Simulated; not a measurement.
Coupled-cluster diagnostics for [Co(H2O)4(acac)]2+ (C₅H₁₅CoO₆²⁺).

Geometry of the singlet (r2SCAN-D4/def2-SVP):

```xyz
27

Co    0.125    1.028   -0.689
O     1.971    1.224   -0.192
H     2.637    0.909   -0.831
H     2.238    0.904    0.688
O    -1.708    0.945   -1.262
H    -2.342    1.526   -0.803
H    -2.119    0.065   -1.337
O    -0.324    0.818    1.071
C    -0.435   -0.330    1.668
C    -0.871   -0.251    3.093
C    -0.192   -1.564    1.048
C     0.186   -1.720   -0.292
C     0.470   -3.068   -0.866
O     0.338   -0.735   -1.124
H    -0.394   -1.040    3.692
H    -0.661    0.737    3.521
H    -1.962   -0.420    3.140
H    -0.305   -2.465    1.653
H    -0.157   -3.837   -0.393
H     1.524   -3.327   -0.655
H     0.333   -3.074   -1.954
O     0.683    1.399   -2.547
H     0.138    2.004   -3.083
H     0.764    0.580   -3.072
O    -0.157    2.957   -0.376
H     0.537    3.579   -0.662
H    -0.315    3.154    0.567
```

Correlated methods freeze 16 core orbitals; core or outer-core shells of Co are correlated, in sets that lack core-valence functions. At PBE0-D4/def2-TZVP a quintet of charge 2 lies 0.44 eV below the restricted singlet, each at its own geometry.

Task: Estimate the CCSD(T) correlation energy, the shares of MP2 and (T), T1 and the reference's ⟨S²⟩ for: charge 2, singlet, own geometry in def2-SVP; and the rough time on 2 threads of AMD EPYC 7R13 on a shared host and a share (18 GiB) of an NVIDIA H100 80GB HBM3.

Result: 
```tsv
state	basis	correlation (eV)	MP2 share (%)	(T) share (%)	T1	⟨S²⟩ (pure)	wall time	remarks
charge 2, singlet, own geometry	def2-SVP	-64.570	92.3	3.5	0.029	0.00 (0.00)	52 s	restricted SCF unstable
```
Customary marks for T1 are 0.02 (closed shells), 0.045 (open shells) and about 0.05 (3d metals). T1 exceeds 0.02 in 1 of 1 rows and 0.045 in 0; the higher it lies, the less the single-reference result can be trusted.
